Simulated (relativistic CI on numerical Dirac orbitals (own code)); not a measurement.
# Electric-dipole transitions in Es LXIV

Computed by Dirac-Coulomb-Breit CI, orbitals from a KLI potential per configuration, model QED (radiative potential, 1s self-energy scaled to tabulated hydrogen-like ionisation energies), unscaled Slater integrals (own radial code, finite nucleus).

Configurations in the expansion (outside the closed core [Ar] 3d10): 4s²4p⁶, 4s²4p⁵4d, 4s²4p⁵4f, 4s4p⁶4d, 4s4p⁶4f, 4s²4p⁵5s, 4p⁶4d4f, 4s²4p⁵5p, 4s²4p⁵5d, 4s4p⁶5s, 4s²4p⁵5f, 4s²4p⁵5g, 4s4p⁶5p, 4p⁶4f5s, 4s4p⁶5d, 4s²4p⁵6s, 4s4p⁶5f, 4s²4p⁵6p, 4s4p⁶5g, 4s²4p⁵6d, 4s²4p⁵6f, 4p⁶4d², 4p⁵4d³, 4p⁵4d²4f, 4p⁵4d²5s, 4p⁵4d²5p, 4p⁶4f², 4p⁵4d4f², 4p⁵4f³, 4p⁵4f²5s, 4p⁵4f²5p, 4p⁶4d5s, 4p⁵4d4f5s, 4p⁵4d5s², 4p⁵4d5s5p. Double excitations out of closed p, d and f shells are left out; levels of such configurations are missing from the list, as are those of other unlisted configurations, and high levels can miss mixing partners. These lack a partner that the ground configuration has and come out too high: 4s²4p⁵5d, 4s²4p⁵5f, 4s²4p⁵5g, 4s²4p⁵6s, 4s²4p⁵6p.

| λ vac (nm) | Lower | Upper | A (s⁻¹) | E lower (10³ cm⁻¹) | E upper (10³ cm⁻¹) |
| --- | --- | --- | --- | --- | --- |
| 0.64112 | 4s²4p⁶ ¹S0 [1] | 4s²4p⁵5s ³P°1 [52] | 3.57e+13 | 0.0 | 15597.6 |
| 0.67982 | 4s²4p⁵4d ³F°2 [18] | 4s²4p⁵5f ³G3 [273] | 4.78e+13 | 5661.4 | 20371.2 |
| 0.68109 | 4s²4p⁵4d ³P°1 [3] | 4s²4p⁵5f ³D2 [69] | 2.91e+13 | 2013.1 | 16695.4 |
| 0.68186 | 4s²4p⁵4d ³D°2 [5] | 4s²4p⁵5f ³F3 [70] | 3.78e+13 | 2051.2 | 16716.9 |
| 0.68239 | 4s²4p⁵4d ³F°3 [4] | 4s²4p⁵5f ³G4 [68] | 4.72e+13 | 2032.0 | 16686.4 |
| 0.71020 | 4s²4p⁵4d ³F°4 [6] | 4s²4p⁵5f ³G5 [71] | 5.23e+13 | 2705.5 | 16786.1 |
| 0.71034 | 4s²4p⁵4d ³P°2 [20] | 4s²4p⁵5f ³D3 [299] | 4.88e+13 | 6390.6 | 20468.5 |
| 0.71066 | 4s²4p⁵4d ¹D°2 [7] | 4s²4p⁵5f ¹F3 [73] | 4.34e+13 | 2737.6 | 16809.1 |
| 0.71119 | 4s²4p⁵4d ³F°3 [21] | 4s²4p⁵5f ³G4 [304] | 5.22e+13 | 6421.8 | 20482.8 |
| 0.71301 | 4s²4p⁵4d ³D°3 [8] | 4s²4p⁵5f ³F4 [74] | 4.61e+13 | 2802.6 | 16827.6 |
| 0.72582 | 4s²4p⁵4d ¹P°1 [9] | 4s²4p⁵5f ¹D2 [72] | 4.11e+13 | 3019.9 | 16797.4 |
| 0.80262 | 4s²4p⁵4f ³D1 [10] | 4s²4p⁵5g ³F°2 [99] | 7.56e+13 | 5064.4 | 17523.7 |
| 0.80476 | 4s²4p⁵4f ³D2 [12] | 4s²4p⁵5g ³F°3 [101] | 6.87e+13 | 5137.4 | 17563.6 |
| 0.80516 | 4s²4p⁵4f ³G4 [11] | 4s²4p⁵5g ³H°5 [100] | 9.00e+13 | 5135.9 | 17555.8 |
| 0.80549 | 4s²4p⁵4f ³F3 [13] | 4s²4p⁵5g ³G°4 [104] | 7.99e+13 | 5178.1 | 17592.9 |
| 0.81601 | 4s²4p⁵4f ³G5 [14] | 4s²4p⁵5g ³H°6 [103] | 9.20e+13 | 5328.0 | 17582.7 |
| 0.81604 | 4s²4p⁵4f ¹F3 [15] | 4s²4p⁵5g ¹G°4 [105] | 8.48e+13 | 5366.9 | 17621.1 |
| 0.81759 | 4s²4p⁵4f ³F4 [16] | 4s²4p⁵5g ³G°5 [107] | 8.65e+13 | 5412.9 | 17644.0 |
| 0.81834 | 4s²4p⁵4f ¹D2 [17] | 4s²4p⁵5g ¹F°3 [106] | 8.03e+13 | 5420.6 | 17640.5 |
| 0.83739 | 4s²4p⁶ ¹S0 [1] | 4s²4p⁵5s ¹P°1 [35] | 2.51e+13 | 0.0 | 11941.9 |
| 0.94389 | 4s²4p⁵4d ³F°3 [4] | 4s²4p⁵5p ³D2 [37] | 1.40e+13 | 2032.0 | 12626.5 |
| 1.6955 | 4s²4p⁶ ¹S0 [1] | 4s²4p⁵4d ³D°1 [19] | 1.55e+13 | 0.0 | 5898.0 |
| 1.8792 | 4s²4p⁵4d ¹D°2 [7] | 4s4p⁶4d ¹D2 [25] | 5.58e+12 | 2737.6 | 8058.9 |
| 1.8987 | 4s²4p⁵4d ³F°3 [4] | 4s4p⁶4d ³D2 [23] | 9.47e+12 | 2032.0 | 7298.8 |
| 1.8991 | 4s²4p⁵4f ¹F3 [15] | 4s4p⁶4f ¹F°3 [33] | 4.85e+12 | 5366.9 | 10632.4 |
| 1.9025 | 4s²4p⁵4d ³D°3 [8] | 4s4p⁶4d ¹D2 [25] | 4.25e+12 | 2802.6 | 8058.9 |
| 1.9027 | 4s²4p⁵4f ³G5 [14] | 4s4p⁶4f ³F°4 [32] | 8.62e+12 | 5328.0 | 10583.7 |
| 1.9037 | 4s²4p⁵4f ³G4 [11] | 4s4p⁶4f ³F°3 [31] | 8.82e+12 | 5135.9 | 10389.0 |
| 1.9048 | 4s²4p⁵4d ³F°4 [6] | 4s4p⁶4d ³D3 [24] | 8.46e+12 | 2705.5 | 7955.3 |
| 1.9056 | 4s²4p⁵4d ³D°2 [5] | 4s4p⁶4d ³D2 [23] | 3.62e+12 | 2051.2 | 7298.8 |
| 1.9063 | 4s²4p⁵4d ³P°1 [3] | 4s4p⁶4d ³D1 [22] | 6.20e+12 | 2013.1 | 7258.8 |
| 1.9203 | 4s²4p⁵4d ³D°2 [5] | 4s4p⁶4d ³D1 [22] | 5.72e+12 | 2051.2 | 7258.8 |
| 1.9339 | 4s²4p⁵4f ³F4 [16] | 4s4p⁶4f ³F°4 [32] | 3.68e+12 | 5412.9 | 10583.7 |
| 1.9407 | 4s²4p⁵4d ³D°3 [8] | 4s4p⁶4d ³D3 [24] | 3.74e+12 | 2802.6 | 7955.3 |
| 3.0046 | 4p⁶4d² ³F2 [42] | 4p⁶4d4f ³G°3 [116] | 5.62e+12 | 14564.4 | 17892.7 |
| 3.1319 | 4p⁶4d² ¹G4 [50] | 4p⁶4d4f ³G°5 [155] | 3.01e+12 | 15336.0 | 18528.9 |
| 3.1980 | 4s²4p⁵4d ³D°2 [5] | 4s²4p⁵4f ³F3 [13] | 1.04e+12 | 2051.2 | 5178.1 |
| 3.2217 | 4s²4p⁵4d ³F°3 [4] | 4s²4p⁵4f ³G4 [11] | 1.25e+12 | 2032.0 | 5135.9 |
| 3.3114 | 4s²4p⁶ ¹S0 [1] | 4s²4p⁵4d ¹P°1 [9] | 3.18e+12 | 0.0 | 3019.9 |
| 3.3569 | 4p⁶4d² ³F4 [58] | 4p⁵4d³ ³F°4 [174] | 3.27e+12 | 16008.6 | 18987.6 |
| 3.7308 | 4s²4p⁵5p ³D2 [37] | 4s²4p⁵5d ³F°3 [47] | 2.54e+12 | 12626.5 | 15306.9 |
| 3.8033 | 4s²4p⁵4d ¹D°2 [7] | 4s²4p⁵4f ¹F3 [15] | 6.76e+11 | 2737.6 | 5366.9 |
| 3.8131 | 4s²4p⁵4d ³F°4 [6] | 4s²4p⁵4f ³G5 [14] | 8.14e+11 | 2705.5 | 5328.0 |
| 3.8311 | 4s²4p⁵4d ³D°3 [8] | 4s²4p⁵4f ³F4 [16] | 7.41e+11 | 2802.6 | 5412.9 |
| 4.2592 | 4s²4p⁵5s ³P°2 [34] | 4s²4p⁵5p ³D3 [39] | 1.71e+12 | 11916.0 | 14263.9 |

Terms are leading LS components. Brackets give the number of a level in order of energy, since labels repeat. The list gives strong lines, with weight on those to low levels, without lines whose two gauges differ by over a factor of 2.5, among the lowest 400 of 2891 levels, so that lines to higher ones, which can be the strongest, are missing. Levels whose partners in the same complex of configurations lie outside the list can be far off, and so can their lines. Rates are taken at the computed energies, electric ones in the length gauge.

At this charge energies of transitions that change n are usually good to better than 1 %, and those within a shell (Δn = 0) to a few per cent.

LS names give the leading component of a level, which can be under half, so a name can repeat, a term be missing and a line seem to break the LS rules.

Timing: the run behind this took 4.5 s on one thread of Arm Neoverse V1. The host was shared, so the time is rough.
